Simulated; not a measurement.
Reactions of C$_{2}$H$_{10}$BNSi (`BN([SiH3])CC`).

Computed with an electronic-structure code on PBE0-D4/def2-TZVP structures; ΔE is electronic, products minus reactants. CCSD(T)/CBS is the MP2 limit (def2-TZVPP, def2-QZVPP) plus CCSD(T) − MP2 in def2-TZVPP, frozen cores. This one scheme is used for every species. One conformer a species, not always the lowest.

Task: Order these by ΔE at CCSD(T)/CBS, lowest first. (Best estimate.)
A. `BN([SiH3])CC` + `CC1N[SiH2]1` → `CC1[SiH2]N1[SiH3]` + `BNCC`
B. `BN([SiH3])CC` + `N=C=CO` → `CCN=C=CO` + `BN[SiH3]`
C. `BN([SiH3])CC` + `O[Si]O` → `O[Si]O[SiH3]` + `BNCC`
D. `BN([SiH3])CC` + `BN` → `BNB` + `CCN[SiH3]`
E. `BN([SiH3])CC` → `BNCC` + `[SiH2]`
F. `BN([SiH3])CC` + `CN[SiH2][SiH3]` → `BN(C)[SiH2][SiH3]` + `CCN[SiH3]`
G. `BN([SiH3])CC` + `[SiH3][SiH2]N[SiH2]Cl` → `BN([SiH2][SiH3])[SiH2]Cl` + `CCN[SiH3]`
H. `BN([SiH3])CC` + `CC(F)[SiH3]` → `CC(F)[SiH2][SiH3]` + `BNCC`

Result: C (-14.7 kcal/mol), A (-7.9 kcal/mol), B (-3.5 kcal/mol), F (-1.5 kcal/mol), G (+5.7 kcal/mol), H (+7.7 kcal/mol), D (+10.7 kcal/mol), E (+64.7 kcal/mol).

Largest T1 diagnostic: 0.015, for `O[Si]O`.

Wall-clock times of runs on species here: CCSD(T)/def2-TZVPP single point (19 runs), 0.35 s to 24 min each. They ran on 2 to 4 threads of various AMD EPYC and Arm Neoverse processors (where recorded), plus one NVIDIA H100 GPU for 2 of the runs. Some shared hosts and GPUs; development build.
